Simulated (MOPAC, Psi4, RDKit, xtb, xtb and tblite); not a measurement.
Two geometries of SMILES O=C(C)CC=O (C₄H₆O₂), relaxed at GFN2-xTB with one dihedral held; other torsions can differ between them too.

Structure A

```
12

C     -1.5294     0.1947    -0.4174
C     -0.4581     0.5650     0.5618
O     -0.5508     1.4681     1.3513
C      0.8007    -0.2903     0.4891
C      1.4642    -0.3473    -0.8621
O      1.1093     0.2005    -1.8638
H     -2.4417     0.7450    -0.2053
H     -1.1752     0.4535    -1.4153
H     -1.7217    -0.8753    -0.3982
H      1.5360     0.0842     1.2075
H      0.5573    -1.3169     0.7774
H      2.3890    -0.9576    -0.8425
```

Structure B

```
12

C     -1.4577     0.2796     0.3543
C     -0.5028     0.2672    -0.8012
O     -0.5987     0.9630    -1.7741
C      0.6661    -0.7046    -0.6173
C      1.7454     0.0780     0.0827
O      1.9701     0.0193     1.2575
H     -2.1547     1.1083     0.2618
H     -2.0160    -0.6551     0.3712
H     -0.9023     0.3562     1.2871
H      0.3636    -1.5512    -0.0032
H      1.0208    -1.0224    -1.5967
H      2.3070     0.7534    -0.5860
```

Q: Which is lower in energy at the level DF-MP2 (frozen core)/cc-pVTZ // GFN2-xTB (Psi4), and by how much?

A: B is lower, by 2.60 kJ/mol (dihedral C2–C4–C5–O6: 0° in A, 100° in B).

E(B) − E(A) in kJ/mol at the other levels, on the same two geometries: GFN2-xTB (xtb and tblite) -5.31; MMFF94 // GFN2-xTB (RDKit) 1.07; PBE/def2-TZVP // GFN2-xTB (Psi4) -5.13; PBE-D3(BJ)/def2-TZVP // GFN2-xTB (Psi4) -4.99; HF/cc-pVTZ // GFN2-xTB (Psi4) -1.14; UFF // GFN2-xTB (RDKit) -13.40; PM6, restricted, heats of formation // GFN2-xTB (MOPAC) 3.86; PM3, restricted, heats of formation // GFN2-xTB (MOPAC) -2.57; GFN1-xTB // GFN2-xTB (xtb) -4.98.
